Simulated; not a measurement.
Results of a calculation; reference values are marked as such.
Species: Fm73+. Configuration: [Ar] 3d9 (the NIST ground configuration). Level of theory: non-relativistic Kohn-Sham, LDA (Slater exchange, Perdew-Wang correlation), spin-unpolarised, spherical densities, point nucleus; relativity is left out, which matters for an element this heavy (a radial shooting solver on a logarithmic mesh with Libxc functionals).

Radial electron density D(r) = 4 pi r^2 rho(r):

r (bohr),D(r) (e/bohr)
0.0009653,6.938
0.001198,10.20
0.001487,14.83
0.00186,21.55
0.002309,30.35
0.002865,41.84
0.003556,56.17
0.004449,73.65
0.005521,91.81
0.006853,109.0
0.008573,122.7
0.01064,128.9
0.01321,127.4
0.01639,121.6
0.0205,119.0
0.02545,128.3
0.03158,150.1
0.0392,172.5
0.04904,177.3
0.06086,159.5
0.07554,139.7
0.09375,139.8
0.1173,147.5
0.1456,126.1
0.1807,73.78
0.226,25.28
0.2805,4.906
0.3482,0.4608
0.4321,0.01783

D(r) has 3 maxima, at r = 0.0113, 0.0456, 0.115 bohr, and minima at 0.0195, 0.0838 bohr, inside which lie 1.93, 11.80 electrons.

The run behind this took 0.05 s of wall time on one thread (processor not recorded).
